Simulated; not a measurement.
Consider the isomerisation: `BCS[SiH2][SiH3]` → `BC([SiH3])S[SiH3]`.

Calculated with an electronic-structure code (gas phase, PBE0-D4/def2-TZVP geometries, no zero-point term in ΔE). CCSD(T)/CBS is the MP2 limit (def2-TZVPP, def2-QZVPP) plus CCSD(T) − MP2 in def2-TZVPP, frozen cores. Functionals use def2-TZVPP. B3LYP here is the variant with VWN-RPA as its local correlation; programs differ in this. Each species was taken in one conformer, which may not be the lowest.

```tsv
level	ΔE (kJ/mol)	difference from CCSD(T)/CBS
PBE-D4	-0.5	8.2
r2SCAN-D4	-4.5	4.2
PBE0-D4	-0.5	8.2
B3LYP-D4	-5.6	3.1
ωB97X-V	-3.9	4.8
ωB97M-V	-12.2	-3.5
B2PLYP	-6.0	2.7
PBE	3.2	11.9
r2SCAN	-3.8	4.9
PBE0	2.5	11.2
B3LYP	0.6	9.3
HF/def2-TZVPP	1.6	10.3
MP2/def2-TZVPP	-16.9	-8.2
SCS-MP2/def2-TZVPP	-13.9	-5.2
CCSD/def2-TZVPP	-6.5	2.2
CCSD(T)/def2-TZVPP	-8.9	-0.2
HF/def2-QZVPP	1.1	9.8
MP2/def2-QZVPP	-17.0	-8.3
SCS-MP2/def2-QZVPP	-13.7	-5.0
HF/CBS(def2)	1.0	9.7
MP2/CBS(def2)	-16.7	-8.0
CCSD/CBS(def2)	-6.3	2.4
CCSD(T)/CBS	-8.7	0
```

Largest T1 diagnostic among the species: 0.013.

In def2-TZVPP, CCSD(T) changes the Hartree–Fock value by −10.5 kJ/mol (the triples alone add −2.4 kJ/mol) and MP2 changes it by −18.5 kJ/mol. The D4 term adds −6.2 kJ/mol with B3LYP and −3.0 kJ/mol with PBE0; it sums over pairs of atoms, weighted by their polarisabilities, and B3LYP, whose exchange is more repulsive, gets the larger term.

CCSD(T)/CBS has its own doubt, a few kJ/mol and more with outer-core shells, so smaller differences from it don't rank the levels.

Wall-clock times of runs on species here (14 atoms): PBE-D4/def2-TZVPP single point (2 runs), 4 to 4.5 s each; B3LYP-D4/def2-TZVPP single point (2 runs), 8.5 to 10 s each; MP2/def2-QZVPP single point (2 runs), 36 to 43 s each; CCSD(T)/def2-TZVPP single point (2 runs), 14 to 17 min each. They ran on 4 threads of Arm Neoverse V1. The hosts were shared, and the program was a development build.
